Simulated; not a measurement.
Fractional charge and spin in the 6p shell of radon: the spin-up occupation runs from 2 to 3 and the spin-down occupation from 1 to 2; the fullest corner is Rn+, [Hg] 6p(up 3, down 2). Calculated with a radial shooting solver on a logarithmic mesh with Libxc functionals: scalar-relativistic Kohn-Sham, SCAN, spin-polarised, spherical densities, finite nucleus; meta-GGA in the generalised Kohn-Sham scheme; Fermi nuclear charge, rms radius of each element as measured or else 0.836 A^(1/3) + 0.57 fm. Energy (eV) minus the two flat planes that join the four corners (they meet along the diagonal where the two added fractions sum to one electron); zero is where a piecewise linear energy would lie.

down \ up,2,2.5,3
1,0.000,-1.152,0.000
1.5,-1.105,0.262,-1.040
2,0.000,-1.070,0.000

Corners above the fullest one (they belong to Rn2+ and the next ion): (up 3, down 1) 19.841 eV, (up 2, down 2) 20.959 eV, (up 2, down 1) 50.584 eV. With half an added electron in each spin the energy lies 0.262 eV from the planes, and with half an added electron in spin up alone -1.152 eV. The planes are only a guide here: the flat-plane condition holds for ground states with one frontier orbital, while this shell is degenerate and averaged over m.

Timing: 9 timed runs behind this took 0.39 to 0.59 s of wall time each (median 0.49 s), on one thread (processor not recorded).
